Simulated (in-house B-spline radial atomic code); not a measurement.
Atomic self-consistent-field run: the californium ion Cf⁴⁺ (an excited or competing configuration). Level of theory: Dirac-Hartree-Fock, average of configuration, Fermi nucleus of rms radius 5.84348 fm; calculated with a radial B-spline atomic code at the basis-set limit.

Command:
```bash
python run_scf.py task.json out
```
Settings (nuclear radius in fm, mass in u):
```
Z                98
configuration    [Xe] 4f14 5d10 5f8 6s2 6p5 7d1
hamiltonian      dirac
method           hf
spin_polarised   False
nucleus          fermi
rms_radius       5.84348
atomic_mass      251.07959
speed_of_light   137.035999084
```

Output (hartree, bohr):
```
 radial grid: 77 intervals, B-splines of order 8, outer radius 52.1277 bohr

 iter        energy (Eh)    residual
    1      -33027.533652    2.28e+00
    2      -33046.769172    6.12e-01
    3      -33054.042933    1.72e-01
    4      -33054.618175    6.22e-02
    5      -33054.684411    1.76e-02
    6      -33054.691735    6.26e-03
    7      -33054.692414    1.08e-03
    8      -33054.692456    2.64e-04
    9      -33054.692458    1.42e-05
   10      -33054.692458    2.11e-06
   11      -33054.692458    3.78e-08

 total energy                    -33054.69246
 kinetic                           41927.1063
 electron-nucleus                 -86494.3205
 electron-electron                 11512.5217

 first-order corrections (not in the total)
   Gaunt                            53.0551
   retardation                      -5.5499
   frequency dependence             -1.3676
   self-energy                      44.8634
   Uehling                         -12.3892
   Wichmann-Kroll                    0.7057
   recoil                            0.0397

 orbital      occ     eigenvalue          <r>       <r^2>       <1/r>       r_max    small
 1s1/2      2.000     -4999.0744    0.0124004 0.000218054     137.732    0.007214  1.48e-01
 2s1/2      2.000      -965.8750    0.0511465  0.00317499     35.3551     0.04396  3.53e-02
 2p1/2      2.000      -932.6454     0.041065  0.00215825     35.3191     0.03081  3.55e-02
 2p3/2      4.000      -738.9305    0.0521107  0.00331317     24.5174     0.04051  2.92e-02
 3s1/2      2.000      -253.5670     0.133494   0.0205707     12.7711      0.1245  1.22e-02
 3p1/2      2.000      -238.3935     0.125021    0.018379      12.675      0.1148  1.22e-02
 3p3/2      4.000      -192.6048     0.144723   0.0243916     9.81921      0.1339  1.04e-02
 3d3/2      4.000      -169.0799     0.124509   0.0182039     9.70188      0.1026  1.02e-02
 3d5/2      6.000      -160.2109     0.130222   0.0197858     9.16467      0.1075  9.78e-03
 4s1/2      2.000       -70.2291     0.288516   0.0940988     5.46721      0.2763  4.53e-03
 4p1/2      2.000       -63.2028     0.285951    0.093191     5.35745      0.2719  4.43e-03
 4p3/2      4.000       -50.7425     0.322744    0.118374     4.40731      0.3074  3.77e-03
 4d3/2      4.000       -39.6518     0.317295    0.115974     4.22604      0.2945  3.54e-03
 4d5/2      6.000       -37.4023     0.328131    0.123793     4.03745      0.3046  3.38e-03
 5s1/2      2.000       -18.1875      0.59351     0.39359     2.44196      0.5664  1.50e-03
 5p1/2      2.000       -15.2431      0.61354    0.422612     2.32972      0.5794  1.40e-03
 5p3/2      4.000       -12.0967     0.690035    0.534261     1.97881      0.6496  1.17e-03
 4f5/2      6.000       -22.7787     0.312561    0.113612     3.78049      0.2559  3.01e-03
 4f7/2      8.000       -22.1703     0.317768    0.117271     3.70994      0.2603  2.94e-03
 5d3/2      4.000        -7.6747      0.75695    0.649935      1.7636      0.6905  9.60e-04
 5d5/2      6.000        -7.1924     0.783705    0.696377     1.68961      0.7136  9.03e-04
 5f5/2      3.429        -2.4271      1.04178     1.27848     1.24842      0.8462  5.25e-04
 5f7/2      4.571        -2.3603      1.06429     1.33492        1.22      0.8618  5.04e-04
 6s1/2      2.000        -4.3406      1.27874     1.82218     1.05179       1.184  3.90e-04
 6p1/2      1.667        -3.3641      1.38651     2.14885    0.961957        1.27  3.36e-04
 6p3/2      3.333        -2.7561      1.58163     2.79047    0.818391       1.446  2.59e-04
 7d3/2      0.400        -0.7660      4.46686     22.1728    0.287543       4.351  4.29e-05
 7d5/2      0.600        -0.7519      4.56164     23.1155    0.280894       4.456  4.11e-05
```

Run time, properties included: 1.9 s on 1 thread of Arm Neoverse V2, on a shared host.

For the Dirac Hamiltonian the kinetic term is c α·p + (β - 1)c².
